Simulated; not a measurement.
Results of a calculation; reference values are marked as such.
Task: Code: a radial shooting solver on a logarithmic mesh with Libxc functionals. Model: non-relativistic Kohn-Sham, PBE, spin-polarised, spherical densities, point nucleus; open shells are filled with parallel spins first (spin-orbit coupling, left out, can overturn this in heavy ions). Response by self-consistent Sternheimer equations with the Hartree and adiabatic LDA kernel. For heavy and open-shell atoms this level of theory can miss by tens of per cent. Rank Al2+, Ce3+, Rh+, Lu+, Zr, Po, Os, Es3+ (NIST ground configurations) by static dipole polarisability, largest first.

Result: Zr 124.6, Os 79.24, Lu+ 75.92, Po 49.37, Rh+ 13.54, Al2+ 12.78, Ce3+ 7.669, Es3+ 7.065 bohr^3.

Time and hardware: 8 timed runs behind this took 0.25 to 1.6 s of wall time each (median 1.2 s), on one thread (processor not recorded).
